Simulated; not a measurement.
The numbers below are computed, except where a source is named.
Polarisability of the potassium ion K3+, [Ne] 3s2 3p4, at imaginary frequency. Level of theory: scalar-relativistic Kohn-Sham, LB94 model potential, spin-polarised, spherical densities, finite nucleus; open shells are filled with parallel spins first; Fermi nuclear charge, rms radius 3.4349 fm (a radial shooting solver on a logarithmic mesh with Libxc functionals). Response by self-consistent Sternheimer equations with the Hartree and adiabatic LDA kernel, the relativistic mass of each level held fixed and spin-orbit coupling left out.

w (hartree),alpha1(iw) (bohr^3)
0.00266,3.040
0.0143,3.040
0.0360,3.037
0.0697,3.029
0.118,3.007
0.186,2.961
0.280,2.866
0.413,2.690
0.605,2.385
0.892,1.921
1.35,1.334
2.12,0.7631
3.59,0.3506
6.94,0.1260
17.5,0.03033

Static values: alpha1 = 3.040 bohr^3 (0.4505 angstrom^3; uncoupled 4.957). C6 = 8.318, triple-dipole C9 = 18.55 atomic units. One-pole (London) frequency 4 C6 / (3 alpha1^2) = 1.200 hartree, against 2.256 for minus the highest occupied eigenvalue.

The run behind this took 0.94 s (wall time) on one thread (processor not recorded).
